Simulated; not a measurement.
An input meant for the cluster As₃P₂⁺ (charge 1, singlet; with a point charge).

```yaml
crystal:
  periodic: [false, false, false]
  atoms:
    - {symbol: P, position_ang: [0.130890, -1.297369, 1.007848]}
    - {symbol: P, position_ang: [-1.471328, -0.628933, -0.390832]}
    - {symbol: As, position_ang: [-0.400131, 1.094323, 0.981038]}
    - {symbol: As, position_ang: [-0.012575, 0.783850, -1.570149]}
    - {symbol: As, position_ang: [1.753153, 0.048129, -0.027906]}
basis:
  gaussian: {orbitals: STO-3G, point_charges: [{charge: 1.00, position_ang: [6.332, -0.166, -0.761]}]}
total_charge: 1
magnetization: {spin_polarized: true, initial_magnetization: 8}
hamiltonian: {xc: {name: BHLYP}, dispersion: d3bj}
scf: {lower_state_search: light}
```

```sh
$ dft run in.yaml --threads 4 --pin off --events-out ev --progress --plain --max-ram 8704MiB
```

Shortened log:

```
Functional definition: BHLYP
734 factors; integrals over basis functions are off by at most 1.7e-5 eV
mean field evaluation 1: about -198810.7938 eV, gradient 1.7e1 eV
mean field evaluation 2: about -198799.1141 eV, gradient 3.8e1 eV
mean field evaluation 4: about -198814.2463 eV, gradient 1.3e0 eV
mean field evaluation 8: about -198814.3732 eV, gradient 2.7e-1 eV
mean field evaluation 16: about -198814.4449 eV, gradient 4.5e-2 eV
mean field evaluation 32: about -198814.6379 eV, gradient 6.2e-5 eV
mean field -198814.63785957 eV, -7306.3031799375 hartree, gradient 6.6e-6 eV, S^2 20.015503; 6 other end points of the search recorded, 0 dependent functions left out
reference -198814.63798654 eV, -7306.3031846035 hartree; 68, 60 occupied and 4, 12 virtual orbitals, 734 factors
Total energy: -198815.39973819 eV, -7306.3311784603 hartree
```

In this input the spin is set far too high (8 unpaired electrons typed, 0 in the singlet as meant). The run converged. The result belongs to that input, not to the species as meant.

The calculation behind this (5 atoms in its input) took 7 s of wall time on 4 threads of Arm Neoverse V1. The host was shared, so the time is rough. The program was a development build.
